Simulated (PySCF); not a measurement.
Zero-point energy (kcal/mol) of eight silicon and germanium compounds: PBE-D3(BJ) beside B3LYP-D3(BJ), computed with PySCF for isolated molecules in the bases named; differences from unrounded values. The eight are the first of their class met in an unordered collection, after screening for sound electronic states; none was chosen by its value. Each level has its own optimised geometry.

```json
[
 {"molecule": "C2H5ClOSi2, SMILES O[Si@@H]1[SiH2]C=C1Cl", "basis": "def2-SVP", "B3LYP-D3(BJ)": "39.67", "PBE-D3(BJ)": "38.46", "difference": "-1.21"},
 {"molecule": "CH11N3Si2, SMILES C[Si@H](N)[SiH](N)N", "basis": "def2-SVP", "B3LYP-D3(BJ)": "83.31", "PBE-D3(BJ)": "81.30", "difference": "-2.01"},
 {"molecule": "Si(H)(Cl)(Br)(NH2) (BrClH3NSi), SMILES N[SiH](Cl)Br", "basis": "def2-SVP", "B3LYP-D3(BJ)": "23.64", "PBE-D3(BJ)": "23.06", "difference": "-0.58"},
 {"molecule": "C3H8OSi, SMILES OC1([SiH3])CC1", "basis": "def2-SVP", "B3LYP-D3(BJ)": "62.85", "PBE-D3(BJ)": "61.04", "difference": "-1.81"},
 {"molecule": "CH9NSi4, SMILES [SiH3][SiH2][Si@@H]1[SiH2]N=C1", "basis": "def2-SVP", "B3LYP-D3(BJ)": "55.59", "PBE-D3(BJ)": "53.66", "difference": "-1.92"},
 {"molecule": "C₂H₄FNOSi, SMILES O=C=N[SiH2]CF", "basis": "def2-SVP", "B3LYP-D3(BJ)": "38.30", "PBE-D3(BJ)": "37.08", "difference": "-1.22"},
 {"molecule": "C2H5NOSi, SMILES N#CC[SiH2]O", "basis": "def2-SVP", "B3LYP-D3(BJ)": "42.02", "PBE-D3(BJ)": "40.79", "difference": "-1.23"},
 {"molecule": "C3H10OSi2, SMILES C[Si](C)([SiH3])C=O", "basis": "def2-SVP", "B3LYP-D3(BJ)": "73.15", "PBE-D3(BJ)": "71.12", "difference": "-2.03"}
]
```

PBE-D3(BJ) lies below B3LYP-D3(BJ) in 8 and above it in 0 of the eight; the mean signed difference is -1.50 and the largest -2.03 kcal/mol.
